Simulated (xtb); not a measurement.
Species: CH₃ClSi, SMILES `C[Si]Cl` (charge 0, multiplicity 1).

Question: Give a relaxed geometry from GFN2-xTB (xtb).

Answer: One answer among several that fit: the end point of this relaxation (other conformers can exist; outside a Z-matrix the atoms follow the SMILES, hydrogens last).
Bond lengths (Å): C1–Si2 1.918, C1–H4 1.090, C1–H5 1.087, C1–H6 1.090, Si2–Cl3 2.089. Angles (°): Si2–C1–H4 111.0, Si2–C1–H5 111.8, Si2–C1–H6 111.4, H4–C1–H5 107.5, H4–C1–H6 107.3, H5–C1–H6 107.7, C1–Si2–Cl3 98.9.
